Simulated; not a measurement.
Th52+, configuration [Kr] 4d2 (the NIST ground configuration).

All-electron calculation, scalar-relativistic Kohn-Sham, r2SCAN, spin-polarised, spherical densities, finite nucleus; open shells are filled with parallel spins first (spin-orbit coupling, left out, can overturn this in heavy ions); meta-GGA in the generalised Kohn-Sham scheme; Fermi nuclear charge, rms radius 5.7848 fm. Program: a radial shooting solver on a logarithmic mesh with Libxc functionals.

Energy parts (hartree):
part                       energy
total                 -24432.3652
kinetic                28768.6863
electron-nucleus      -57555.0428
Hartree                 4696.2451
exchange-correlation    -342.2539

Orbitals (lengths in bohr, moments of r in powers of bohr; r(max) is where P^2 peaks):
orbital  occ.  eigenvalue (hartree)    r(max)
1s up       1             -4144.841  0.008451
1s down     1             -4144.840  0.008451
2s up       1             -852.0341   0.04993
2s down     1             -851.8652   0.04992
2p up       3             -729.8343   0.04241
2p down     3             -729.6940   0.04240
3s up       1             -285.9963    0.1403
3s down     1             -285.9485    0.1403
3p up       3             -251.4805    0.1422
3p down     3             -251.4182    0.1422
3d up       5             -221.3569    0.1159
3d down     5             -221.2308    0.1160
4s up       1             -133.3257    0.2989
4s down     1             -132.9213    0.2988
4p up       3             -120.5969    0.3126
4p down     3             -120.1995    0.3126
4d up       2             -108.5258    0.3067
4d down     0             -108.1225    0.3067
5s up       0             -75.99603    0.5333
5s down     0             -75.64516    0.5319
5p up       0             -70.16910    0.5612
5p down     0             -69.79061    0.5608

The highest occupied level is 4d up at -2953.1 eV. The density falls to 0.001 e/bohr^3 at r = 0.85 bohr. The spin density at the nucleus is -47.89 e/bohr^3 (1s -3.67, 2s -91.39, 3s 24.19, 4s 22.97). Spin moment in Bohr magnetons: 2. The electron density at the nucleus is 5.729e+06 e/bohr^3 (large components only). For comparison, the ionisation energy in NIST's Atomic Spectra Database is 3013 eV (theoretical). In exact Kohn-Sham theory the highest level is minus the ionisation energy, but local and semilocal functionals leave it too shallow, through self-interaction and a potential that decays too fast; potentials with the right tail come closer.

Cost: the run behind this took 0.12 s (wall time) on one thread (processor not recorded).
